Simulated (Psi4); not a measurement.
The Psi4 input:
```
memory 2 GB

molecule mol {
0 1
B     0.983664   -1.058191   -0.104461
H     1.327767   -1.627880    0.874811
H     1.754914   -1.047775   -1.002771
Cl   -0.687660   -1.644475   -0.665489
C    -0.262875    2.682515    0.772064
C     0.267854    1.390772    0.490664
N     0.695821    0.349287    0.265155
H    -1.349925    2.614721    0.829290
H     0.012538    3.377337   -0.021619
H     0.125979    3.045893    1.723457
}

set {
  basis def2-svp
  reference rhf
  freeze_core true
}

energy('mp4')
print_variables()
```

What does this run give for the number of basis functions, MP2 correlation energy, total energy?


The number of basis functions is 99 and the MP2 correlation energy comes out as -0.6605 Eh. The total energy is -617.7615 Eh.

Roughly what does it cost on one core?

very roughly 40 core-seconds.
